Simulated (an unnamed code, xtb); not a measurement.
Relative energy of two isomers of C2H8GeO

Structure X: `C[CH2][GeH2][OH]`, a singlet. Structure Y: `C[O][GeH2][CH3]`, a singlet. Both are isolated molecules in the gas phase, relaxed with B3LYP-D3(BJ)/def2-SVP; the shapes shown needn't be the lowest conformers.

X (Å):

```xyz
12

C    -1.4740    0.1073   -1.1575
C    -1.4279   -1.3416   -0.6643
Ge   -0.0103   -2.3904   -1.5393
O     1.5644   -1.5379   -1.3596
H    -2.2439    0.6944   -0.6304
H    -0.5041    0.6069   -1.0058
H    -1.6991    0.1581   -2.2355
H    -2.3871   -1.8584   -0.8419
H    -1.2522   -1.3825    0.4246
H    -0.2087   -2.4472   -3.0656
H     0.0892   -3.8146   -0.9341
H     1.8849   -1.5389   -0.4485
```

Y (Å):

```xyz
12

C    -2.8978    0.0174   -0.8018
C     1.0136   -1.7873   -1.0726
Ge   -0.8993   -1.9154   -0.7243
O    -1.5301   -0.2541   -0.9742
H    -3.5392   -0.5623   -1.4967
H    -3.2483   -0.1928    0.2293
H    -3.0728    1.0879   -1.0015
H    -1.2128   -2.3451    0.7321
H    -1.6225   -2.8683   -1.7107
H     1.4717   -1.0694   -0.3769
H     1.1824   -1.4404   -2.1024
H     1.4953   -2.7682   -0.9425
```

**Question.** Estimate which is lower in electronic energy at CCSD(T)/def2-SVP + ΔMP2/def2-TZVPP, and by roughly how much.

**Answer.** The CCSD(T)/def2-SVP + ΔMP2/def2-TZVPP calculation puts structure X lower, by 0.441 eV.

The same difference at several levels:

```csv
level,geometry,E(Y) − E(X) (eV),departure from the last row (eV),"job, with rough time for the two"
GFN2-xTB,GFN2-xTB,+0.320,−0.121,optimisation
HF/STO-3G,GFN2-xTB,−0.137,−0.577,"single point, 0.8 s"
r2SCAN-D4/def2-SVP,GFN2-xTB,+0.312,−0.128,"single point, 5.7 s"
B3LYP-D3(BJ)/def2-SVP,B3LYP-D3(BJ)/def2-SVP,+0.308,−0.132,"optimisation, 71 s"
HF/def2-SVP,B3LYP-D3(BJ)/def2-SVP,+0.261,−0.179,part of the CCSD(T) run
MP2/def2-SVP,B3LYP-D3(BJ)/def2-SVP,+0.427,−0.014,part of the CCSD(T) run
CCSD(T)/def2-SVP,B3LYP-D3(BJ)/def2-SVP,+0.372,−0.068,single point
CCSD(T)/def2-SVP + ΔMP2/def2-TZVPP,B3LYP-D3(BJ)/def2-SVP,+0.441,,"single point, 74 s"
```

As drawn, Y has 1 C–O, 1 C–H in place of 1 C–C, 1 O–H.

HF/STO-3G puts the two in the other order. The largest departure from CCSD(T)/def2-SVP + ΔMP2/def2-TZVPP is that of HF/STO-3G, 0.577 eV. The last row adds to CCSD(T) the change of the MP2 difference between the two basis sets, here +0.068 eV.

With harmonic frequencies from B3LYP-D3(BJ)/def2-SVP (ideal gas, rigid rotor, one conformer each, 298.15 K, 1 atm): the zero-point term adds −0.017 eV; ΔH is +0.431 and ΔG +0.408 eV.

The correlated steps freeze 12 core orbitals; the filled d shell of Ge is correlated, in a basis made for valence electrons. Mirror images aren't counted in ΔG. Programs: unnamed code, xtb 6.7.1; the last row on 2 threads of AMD EPYC 7R43 64-Core Processor (Zen 3) on a shared host.
